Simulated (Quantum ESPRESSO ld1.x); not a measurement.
The numbers below are computed, except where a source is named.
Question: The aim is neutral francium in [Rn] 7s1. This ld1.x (Quantum ESPRESSO 7.5) run was made with `OMP_NUM_THREADS=1 ld1.x < ld1.in > ld1.out`. Can the result be used? Name any fault.

```
 &input
    zed=87.0,
    iswitch=1,
    rel=0,
    lsd=1,
    dft='PZ',
    config='[Rn] 7s',
    prefix='ld1',
    max_out_wfc=37,
    file_charge='ld1.rho',
 /
```

Output (excerpt):

```
     Program LD1 v.7.5 starts

 %%%%%%%%%%%%%%%%%%%%%%%%%%%%%%%%%%%%%%%%%%%%%%%%%%%%%%%%%%%%%%%%%%%%%%%%%%%%%%
     Error in routine el_config (16):
     no occupancy field?
 %%%%%%%%%%%%%%%%%%%%%%%%%%%%%%%%%%%%%%%%%%%%%%%%%%%%%%%%%%%%%%%%%%%%%%%%%%%%%%

     stopping ...
```

Answer: No (refused). The line at issue: config='[Rn] 7s'. The program stops in el_config with "no occupancy field?": each term needs its occupation. The sound input gives -22470.2982 hartree.
